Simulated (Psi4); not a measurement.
Psi4 was given this input:
```
memory 2 GB

molecule mol {
-1 2
B    -1.231683   -0.143552   -0.448305
H    -1.756821   -0.547126    0.580141
H    -1.614569    0.983356   -0.714177
H    -1.477451   -0.891026   -1.381490
O     1.108988    0.142075    0.677428
C     0.355892    0.005992   -0.277062
}

set {
  basis def2-sv(p)
  reference uks
}

energy('b3lyp')
print_variables()
```

Problem. What does this run give for the total energy, number of basis functions, <S^2>, nuclear repulsion energy?

Solution. 
```yaml
total_energy: -139.8539 Eh
number_of_basis_functions: 48
"<S^2>": 0.752
nuclear_repulsion_energy: 54.1834 Eh
```

A gas-phase anion may not be bound at this level; its values then depend on the basis.

These values belong to the state on which the SCF converged, which isn't shown to be the lowest.
